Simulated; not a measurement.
The thorium ion Th7+, 83 electrons, occupied as [Hg] 6p3. Calculated with a radial shooting solver on a logarithmic mesh with Libxc functionals: Dirac Kohn-Sham, PBE, spin-unpolarised, spherical densities, finite nucleus; open shells fill j = l - 1/2 first; Fermi nuclear charge, rms radius 5.7848 fm.

Radial electron density D(r) = 4 pi r^2 rho(r):

r (bohr),D(r) (e/bohr)
0.002384,59.23
0.003179,79.28
0.004274,101.8
0.005701,122.0
0.007665,135.5
0.01022,137.2
0.01374,128.5
0.01833,121.2
0.02445,130.6
0.03287,157.7
0.04384,173.3
0.05895,155.2
0.07862,139.5
0.1049,160.2
0.141,157.2
0.188,109.7
0.2528,109.2
0.3372,113.6
0.4497,66.48
0.6046,38.91
0.8064,30.84
1.084,16.72
1.446,8.048
1.944,3.002
2.593,0.5222
3.459,0.02862
4.65,0.0002905

D(r) has 4 maxima, at r = 0.00921, 0.0435, 0.121, 0.301 bohr, and minima at 0.0186, 0.0768, 0.215 bohr, inside which lie 2.06, 10.93, 30.08 electrons.

The calculation behind this took 0.15 s (wall time) on one thread (processor not recorded).
